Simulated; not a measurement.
A basis-limit estimate, worked out

The pair of SiH3F (SMILES [SiH3]F, atoms 1–5) and CH3F (SMILES CF, atoms 6–10), both closed shells, in one local arrangement (a lower one may exist), relaxed at PBE0-D4/def2-TZVP:

```
10
angstrom
Si -0.1005 -0.0423 -1.9463
F -0.4879 1.1993 -1.0061
H -0.3398 0.3858 -3.3471
H -0.9716 -1.1895 -1.6094
H 1.3299 -0.3648 -1.7502
C 0.1003 0.0477 1.9785
F 0.3791 -0.8814 0.9936
H 1.0158 0.2506 2.5377
H -0.6606 -0.3651 2.6439
H -0.2646 0.9598 1.5052
```

Both fragments are computed in the basis of the whole pair.

Program: an electronic-structure code. Basis: def2-TZVPPD and def2-QZVPPD. Cores are frozen in the correlated methods.

Energies in eV:

| quantity | pair | first fragment | second fragment |
| --- | --- | --- | --- |
| Hartree–Fock, triple zeta (X = 3) | -14403.99487 | -10618.76819 | -3785.18706 |
| Hartree–Fock, quadruple zeta (X = 4) | -14404.53420 | -10619.14744 | -3785.34679 |
| MP2 correlation, X = 3 | -22.39536 | -10.49220 | -11.84738 |
| MP2 correlation, X = 4 | -24.19680 | -11.36765 | -12.76715 |
| CCSD(T) correlation, X = 3 | -24.10515 | -11.37803 | -12.66392 |

Question: Work out the interaction energy at the basis limit: extrapolate Hartree–Fock as E(X) = E∞ + A exp(−7.88 √X) and the MP2 correlation as E(X) = E∞ + B X^−2.97 (the exponents that Neese and Valeev fitted for def2-TZVPP and QZVPP, reused here for the diffuse sets), then add CCSD(T) − MP2 in triple zeta.

Answer: Each step is linear, so take the differences first (pair − first fragment − second fragment): Hartree–Fock -0.03962 (X = 3) and -0.03997 (X = 4); MP2 correlation -0.05578 and -0.06200; CCSD(T) correlation -0.06320.
Two points give E∞ = E(4) + w [E(4) − E(3)], with w = 1/(exp(7.88 (2 − √3)) − 1) = 0.1377 for Hartree–Fock and w = 1/((4/3)^2.97 − 1) = 0.7407 for the correlation.
Hartree–Fock: -0.03997 + 0.1377 × (-0.00035) = -0.0400 eV.
MP2 correlation: -0.06200 + 0.7407 × (-0.00622) = -0.0666 eV.
CCSD(T) − MP2: -0.06320 − (-0.05578) = -0.0074 eV.
Sum: -0.0400 + (-0.0666) + (-0.0074) = -0.1140 eV, or -2.63 kcal/mol. Plain CCSD(T) in triple zeta gives -0.1028 eV, so the larger basis shifts the result by -0.0112 eV.

T1 diagnostic: at most 0.012.

For scale, one of the runs: CCSD(T)/def2-TZVPPD, 267 basis functions, launched by `dft run in.yaml --threads 4 --pin off --events-out ev --progress --plain --max-ram 9574MiB`. Time: 2.8 min of wall clock on 4 CPU threads of an Arm Neoverse V1; the host was shared. Peak host memory: 6.8 GiB.
